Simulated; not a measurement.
The gradient vanishes at this geometry of CH4AlN, reached from a start meant as CH4AlN.

```xyz
7

H      1.7715     0.4359    -0.8029
N      0.8362     0.2365    -0.4201
C      0.6329    -0.5172     0.6129
Al    -1.0953     0.1539    -0.0698
H      1.4623    -1.0001     1.1555
H     -1.9079    -0.7757    -1.0764
H     -1.6996     1.4666     0.6007
```
Charge 0, spin multiplicity 1.

Task: Minimum or saddle, according to PBE/def2-TZVP, restricted?

Result: Minimum. Modes (cm⁻¹): 382, 403, 463, 579, 583, 606, 747, 1050, 1069, 1288, 1524, 1874, 1880, 2980, 3293. An Al–N bond has formed, closing a three-membered Al–C–N ring. The intended open structure (SMILES [H]/N=[CH]/[AlH2]) lies 43.3 kJ/mol higher at this level; it has one very soft imaginary mode (23i cm⁻¹), so it is not a confirmed minimum.
